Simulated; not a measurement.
Values are calculated unless marked as measured or tabulated.
The titanium ion Ti3+, 19 electrons, occupied as [Ar] 3d1 (the NIST ground configuration). Code: a radial shooting solver on a logarithmic mesh with Libxc functionals. Model: non-relativistic Kohn-Sham, SOGGA, spin-polarised, spherical densities, point nucleus; open shells are filled with parallel spins first.

X-ray form factor f0, the Fourier transform of the density (f0(0) = 19):

| sin(theta)/lambda (1/angstrom) | f0 (electrons) |
|---|---|
| 0.05 | 18.764 |
| 0.1 | 18.088 |
| 0.15 | 17.067 |
| 0.2 | 15.824 |
| 0.25 | 14.488 |
| 0.3 | 13.166 |
| 0.4 | 10.850 |
| 0.5 | 9.145 |
| 0.6 | 7.994 |
| 0.8 | 6.650 |
| 1 | 5.721 |
| 1.25 | 4.625 |
| 1.5 | 3.632 |
| 2 | 2.271 |

Cost: the calculation behind this needed 0.15 s on one thread (processor not recorded).
